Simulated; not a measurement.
Results of a calculation; reference values are marked as such.
Db, 105 electrons, occupied as [Rn] 5f14 6d3 7s2 (the NIST ground configuration). Code: a radial shooting solver on a logarithmic mesh with Libxc functionals. Model: Dirac Kohn-Sham, LDA (Slater exchange, VWN5 correlation), spin-unpolarised, spherical densities, finite nucleus; open shells fill j = l - 1/2 first; Fermi nuclear charge, rms radius 5.96 fm (estimated from 0.836 A^(1/3) + 0.57 fm).

Spin-orbit splittings of the eigenvalues, e(l+1/2) - e(l-1/2), with zeta = 2 splitting/(2l+1) and mean radii in bohr:

shell  occ.  splitting (eV)  zeta (eV)  <r> j=l-1/2  <r> j=l+1/2
2p        6            7563       5042      0.03593      0.04810
3p        6            1801       1201       0.1112       0.1329
3d       10           331.8      132.7       0.1136       0.1197
4p        6           499.8      333.2       0.2532       0.2939
4d       10           85.87      34.35       0.2863       0.2976
4f       14           24.53      7.009       0.2782       0.2835
5p        6           135.9      90.63       0.5279       0.6119
5d       10           19.80      7.918       0.6596       0.6872
5f       14           3.338     0.9536       0.8901       0.9175
6p        6           22.64      15.09        1.222        1.496
6d        3               ?          ?        2.449        2.737

Estimate the 6d splitting.

Answer. 1.088 eV (zeta = 0.4352 eV).

Run time: the run behind this took 0.29 s on one thread (processor not recorded).
